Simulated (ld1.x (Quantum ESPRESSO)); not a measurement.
**Building the ultrasoft potential for iodine (revPBE, scalar-relativistic).**

iodine (I), ultrasoft, made with ld1.x (Quantum ESPRESSO) 7.5 (revPBE, scalar-relativistic). Core [Kr] 4d10, reference 5s2 5p3 (charge +2). Waves: 5s (bound): rcut 1.55, rcutus 1.80 bohr; 5s channel at -2.2 Ry: rcut 1.55, rcutus 1.80 bohr; 5p (bound): rcut 1.45, rcutus 1.60 bohr; 5p channel at -1.4 Ry: rcut 1.45, rcutus 1.60 bohr. Local part: all-electron potential smoothed inside 1.40 bohr (lloc = -1). Core correction: none. Augmentation charge: PSQ, radius 1.10 bohr.

All-electron outer shells of the reference configuration (revPBE, scalar-relativistic, ld1.x):

```csv
shell,level (eV),outermost node (bohr),outermost maximum (bohr)
5s,-35.94,0.88,1.68
5p,-24.43,0.96,1.92
```

Problem. Is a potential produced?

Solution. No. ld1.x (Quantum ESPRESSO) 7.5 stopped with "chargeps: negative rho": the pseudo-density turned negative during the self-consistent test, most likely because a state had been found with a wrong node count and its wave set to zero before. Before that it printed "Warning: n=2, l=1 expected 0 nodes, found 1".

Time and hardware: the calculation behind this lasted 0.14 s of wall time on one thread (processor not recorded).
